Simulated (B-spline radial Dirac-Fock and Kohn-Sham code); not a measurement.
# Auger decay of the M3 hole in Db⁴⁺

System: dubnium as Db⁴⁺ in the configuration 1s2 2s2 2p6 3s2 3p6 3d10 4s2 4p6 4d10 4f14 5s2 5p6 5d10 5f14 6s2 6p6 6d1 (predicted ground configuration).

Input of the calculation (task.json; shells as n, l, electrons):

```json
{"items": [{
  "Z": 105,
  "q": 4,
  "cfg": [[1, 0, 2], [2, 0, 2], [2, 1, 6], [3, 0, 2], [3, 1, 6], [3, 2, 10], [4, 0, 2], [4, 1, 6], [4, 2, 10], [4, 3, 14], [5, 0, 2], [5, 1, 6], [5, 2, 10], [5, 3, 14], [6, 0, 2], [6, 1, 6], [6, 2, 1]],
  "A": 268,
  "rrms": 5.9599,
  "do": ["binding", "quiet", "decay"],
  "holes": ["K", "L1", "L2", "L3", "M1", "M2", "M3", "M4", "M5", "N1", "N2", "N3", "N4", "N5", "N6", "N7"]
}]}
```

Run with: `python xray_run.py task.json out`

Model: a relativistic independent-particle model: LDA orbitals of the hole state, radiative multipoles to third order, Auger rates from the Coulomb interaction with a continuum orbital, Dirac-Fock energies. Program: a radial atomic solver. Kinetic energies are configuration averages from the vacuum level; the two-hole energies are estimated from single-hole states.

```tsv
transition	kinetic energy (eV)	width (meV)	share (%)
M3-M5N6	183.2	3230	24.7
M3-M5N7	210.5	3860	29.6
M3-M4O3	291.6	159	1.2
M3-M5O1	386.3	380	2.9
M3-M5O2	482.1	431	3.3
M3-M5O3	618.7	354	2.7
M3-M5O5	780.8	192	1.5
M3-M5O6	945.5	259	2.0
M3-M5O7	949.4	291	2.2
M3-N2N3	2332.8	130	1.0
M3-N3N3	2835.9	151	1.2
M3-N3N4	3178.9	232	1.8
M3-N3N5	3269.1	294	2.3
M3-N3N6	3716.4	235	1.8
M3-N3N7	3741.7	266	2.0
M3-N6N7	4620.3	287	2.2
```

Coster-Kronig rates are the weakest part of this model and often come out 1.5 to 2.5 times too large. The listed channels hold 82 % of the non-radiative rate. Summed by principal shells, of 13.1 eV in all: MMN 54.2 %, MMO 18.6 %, MNN 18.3 %, MNO 5.8 %, MMP 2.0 %, MNP 0.5 %.
